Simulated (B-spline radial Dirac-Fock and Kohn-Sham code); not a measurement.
# 2p1/2 emission of At⁴⁺

System: the At⁴⁺ ion, configuration 1s2 2s2 2p6 3s2 3p6 3d10 4s2 4p6 4d10 4f14 5s2 5p6 5d10 6s2 6p1.

Input of the calculation (task.json; shells as n, l, electrons):

```json
{"items": [{
  "Z": 85,
  "q": 4,
  "cfg": [[1, 0, 2], [2, 0, 2], [2, 1, 6], [3, 0, 2], [3, 1, 6], [3, 2, 10], [4, 0, 2], [4, 1, 6], [4, 2, 10], [4, 3, 14], [5, 0, 2], [5, 1, 6], [5, 2, 10], [6, 0, 2], [6, 1, 1]],
  "A": 210,
  "rrms": 5.5391,
  "do": ["binding", "quiet", "decay"],
  "holes": ["K", "L1", "L2", "L3", "M1", "M2", "M3", "M4", "M5", "N1", "N2", "N3", "N4", "N5", "N6", "N7"]
}]}
```

Launch: `python xray_run.py task.json out`

These are calculated numbers from a radial B-spline solver; the model is independent-particle radiative and Coulomb Auger rates from relativistic LDA hole-state orbitals, with Dirac-Fock energies.

```tsv
line	multipole	energy (eV)	rate (s⁻¹)	share (%)
L2-M1	E1	12457.5	8.96e+13	2.08
L2-M3	E2	13361.2	3.96e+12	0.0918
L2-M4	E1	13873.9	3.37e+15	78.1
L2-N1	E1	15731.7	2.37e+13	0.549
L2-N3	E2	16019.1	1.13e+12	0.0262
L2-N4	E1	16246.1	7.05e+14	16.4
L2-N6	E2	16571.7	3.46e+12	0.0802
L2-O1	E1	16579.0	5.54e+12	0.129
L2-O4	E1	16737.9	1.10e+14	2.56
L2-P1	E1	16768.4	1.08e+12	0.0250
```

The listed lines hold 100.0 % of the radiative rate. The radiative width is 2.84 eV in the length form and 2.90 eV in the velocity form; the two differ because the transition energies are not eigenvalue differences of the potential that gave the orbitals.
